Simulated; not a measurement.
Reaction (formal exchange of groups at the Si–C bond): `C[SiH]1[BH][AlH]1` + `C=O` → `O=C[SiH]1[BH][AlH]1` + CH₄

Program: an electronic-structure code. Geometries: PBE0-D4/def2-TZVP. ΔE: electronic, gas phase. CCSD(T)/CBS adds triple-zeta CCSD(T) − MP2 to the extrapolated MP2 energy (def2 sets, frozen cores). This one scheme is used for every species. Functionals use def2-TZVPP. B3LYP here is the variant with VWN-RPA as its local correlation; programs differ in this. One conformer a species, not always the lowest. Close contacts that the SMILES don't draw, and that count in the energies: H···Al 1.83 Å in `O=C[SiH]1[BH][AlH]1`.

`C[SiH]1[BH][AlH]1`:

```xyz
10

C     1.050    0.588    0.570
Si    0.350   -0.105   -1.062
B    -1.487   -0.334   -1.214
Al   -1.464   -0.598    0.745
H     1.942    0.037    0.876
H     1.329    1.633    0.412
H     0.383    0.614    1.448
H     1.501   -0.218   -2.005
H    -2.183   -0.756   -2.080
H    -1.421   -0.861    2.310
```

`C=O`:

Z-matrix (Å, degrees):
```
C
O 1 1.195
H 1 1.109 2 122.0
H 1 1.109 2 122.0 3 -180.0
```

`O=C[SiH]1[BH][AlH]1`:

Cartesian coordinates in Å:
```
O -2.039 -1.671 -0.338
C -1.141 -0.924 -0.139
Si -0.378 0.010 1.286
B 1.071 0.994 0.666
Al 0.962 0.449 -1.272
H -0.487 -0.658 -1.168
H -1.114 -0.264 2.548
H 1.824 1.716 1.234
H 1.303 0.349 -2.817
```

CH₄:

Z-matrix (Å, degrees):
```
C
H 1 1.090
H 1 1.090 2 109.5
H 1 1.090 2 109.5 3 -120.0
H 1 1.090 2 109.5 3 120.0
```

| level | ΔE (kJ/mol) | difference from CCSD(T)/CBS |
| --- | --- | --- |
| revPBE-D4 | -61.2 | -29.9 |
| B97M-V | -55.5 | -24.2 |
| B3LYP-D4 | -52.0 | -20.7 |
| BHLYP-D4 | -32.8 | -1.5 |
| B2PLYP | -45.3 | -14.0 |
| MP2/def2-SVP | -31.9 | -0.6 |
| SCS-MP2/def2-TZVPP | -28.1 | 3.2 |
| CCSD/def2-TZVPP | -21.1 | 10.2 |
| HF/def2-QZVPP | -7.6 | 23.7 |
| MP2/CBS(def2) | -33.8 | -2.5 |
| CCSD(T)/CBS | -31.3 | 0 |

Largest T1 diagnostic among the species: 0.020, so the coupled-cluster value is less sure than usual.

From r2SCAN to r2SCAN0 (25 % exact exchange), in def2-TZVPP and without D4, ΔE moves by +17.8 kJ/mol. In def2-TZVPP, CCSD(T) changes the Hartree–Fock value by −24.3 kJ/mol (the triples alone add −10.3 kJ/mol) and MP2 changes it by −26.8 kJ/mol. Leaving LDA and LC-ωPBE aside and taking each functional with its dispersion term where it has one, the values, not all of them listed here, spread over 43.1 kJ/mol, from BLYP-D4 to ωB97X-V. LDA lies −4.2 kJ/mol from PBE without D4.

CCSD(T)/CBS has its own doubt, a few kJ/mol and more with outer-core shells, so smaller differences from it don't rank the levels.

Wall times of runs on species here (4 to 10 atoms): revPBE-D4/def2-TZVPP single point (4 runs), 0.25 to 3.3 s each; PBE-D4/def2-TZVPP single point (4 runs), 0.3 to 4.3 s each; B3LYP-D4/def2-TZVPP single point (4 runs), 0.4 to 7.5 s each; CCSD(T)/def2-QZVPP single point (2 runs), 4.8 to 7 s each; PBE0-D4/def2-TZVP relaxation (4 runs), 0.85 to 59 s each; PBE0-D4/def2-TZVP vibrational analysis (4 runs), 1.7 s to 3 min each. They ran on 2 threads of Arm Neoverse V1 or Arm Neoverse V2 (where recorded). Some hosts were shared with other jobs. The program was a development build.
